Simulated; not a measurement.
`BN(C)BC` + `[SiH3][SiH2]CS` → `CBCS` + `BN(C)[SiH2][SiH3]`  (redistribution)

Program: an electronic-structure code. Geometries: PBE0-D4/def2-TZVP. ΔE: electronic, gas phase. CCSD(T)/CBS is the MP2 limit (def2-TZVPP, def2-QZVPP) plus CCSD(T) − MP2 in def2-TZVPP, frozen cores. Functionals use def2-TZVPP. B3LYP here is the variant with VWN-RPA as its local correlation; programs differ in this. One conformer a species, not always the lowest. Close contacts that the SMILES don't draw, and that count in the energies: S···B 2.15 Å in `CBCS`.

| species | B3LYP energy (Eh) |
| --- | --- |
| `BN(C)BC` | -186.22333 |
| `[SiH3][SiH2]CS` | -1020.20010 |
| `CBCS` | -503.54459 |
| `BN(C)[SiH2][SiH3]` | -702.86390 |

(1) Work out ΔE.

Largest T1 diagnostic among the species: 0.013.

Results:

(1) ΔE = (-503.54459) + (-702.86390) − (-186.22333) − (-1020.20010) = 0.01494 Eh = +39.2 kJ/mol. CCSD(T)/CBS gives +31.2 kJ/mol.

From PBE to PBE0 (25 % exact exchange), in def2-TZVPP and without D4, ΔE moves by +4.4 kJ/mol. In def2-TZVPP, CCSD(T) changes the Hartree–Fock value by −29.9 kJ/mol (the triples alone add −5.3 kJ/mol) and MP2 changes it by −34.7 kJ/mol.

Wall times of runs on species here (11 to 15 atoms): PBE0-D4/def2-TZVPP single point (4 runs), 2 to 6.5 s each; CCSD(T)/def2-TZVPP single point (4 runs), 53 s to 18 min each. They ran on 2 to 4 threads of Arm Neoverse V1 or Intel Xeon Platinum 8581C. The hosts were shared with other jobs. The program was a development build.
